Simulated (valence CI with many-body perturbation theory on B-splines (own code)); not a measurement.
## Which ion has this spectrum?

A relativistic CI+MBPT calculation for an atom or ion with 15 electrons gives these levels (eV):

| J | Parity | E | g |
| --- | --- | --- | --- |
| 3/2 | odd | 0.0 | 1.31 |
| 3/2 | even | 381.8 | 0.76 |
| 5/2 | even | 886.0 | 1.17 |
| 3/2 | odd | 2531.7 | 1.44 |
| 5/2 | odd | 2547.7 | 1.16 |
| 1/2 | odd | 2574.5 | 0.62 |
| 5/2 | even | 2862.6 | 1.41 |
| 3/2 | even | 2893.5 | 1.06 |
| 5/2 | even | 2904.6 | 0.96 |
| 1/2 | even | 2906.9 | 0.98 |
| 1/2 | even | 2915.5 | 1.12 |
| 3/2 | even | 2917.3 | 0.94 |
| 7/2 | even | 2921.9 | 0.98 |
| 5/2 | even | 2980.3 | 1.12 |

The energies are calculated, and their last digits are not significant.

(1) Which is it?
A. Sg91+
B. Ds95+
C. Mt94+
D. Bh92+

## Answers

(1) C. Mt94+, ground level (3s^2 3p1/2^2 3p3/2) J=3/2.

Timing: the calculation behind this took 2.6 min on one thread of Arm Neoverse V2. The host was shared with other jobs, which can slow a run.
